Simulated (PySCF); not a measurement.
## Finite-field polarisability of Ir²⁺ (iridium, charge +2)

[Xe] 4f14 5d7, high-spin 4F determinant. All numbers are calculated (PySCF 2.14, the spin-free X2C one-electron Hamiltonian (Gaussian nucleus), in ANO-RCC-VTZP). Frozen: [Xe] 4f14. Energy changes in a uniform field (μhartree):

```json
{"axis": "x", "F (au)": "0.0047", "HF": "-98.820", "MP2": "-102.235", "CCSD": "-103.010", "CCSD(T)": "-103.844"}
{"axis": "x", "F (au)": "0.0094", "HF": "-395.383", "MP2": "-409.056", "CCSD": "-412.169", "CCSD(T)": "-415.518"}
{"axis": "y", "F (au)": "0.0047", "HF": "-98.820", "MP2": "-102.235", "CCSD": "-103.009", "CCSD(T)": "-103.844"}
{"axis": "y", "F (au)": "0.0094", "HF": "-395.383", "MP2": "-409.056", "CCSD": "-412.169", "CCSD(T)": "-415.518"}
{"axis": "z", "F (au)": "0.0047", "HF": "-98.826", "MP2": "-102.241", "CCSD": "-103.019", "CCSD(T)": "-103.855"}
{"axis": "z", "F (au)": "0.0094", "HF": "-395.469", "MP2": "-409.163", "CCSD": "-412.280", "CCSD(T)": "-415.632"}
```

(1) Derive α along x at CCSD(T) from the two fields.

(2) And the mean polarisability at each level?

Spin-orbit coupling, absent here, splits the open shell strongly.

The basis has no added diffuse functions, which lowers α.

Answers

(1) With ΔE = −αF²/2 − γF⁴/24, α = −(16 ΔE(F) − ΔE(2F))/(6F²) = 9.401 bohr³.

(2) HF 8.946, MP2 9.255, CCSD 9.325, CCSD(T) 9.401 bohr³.
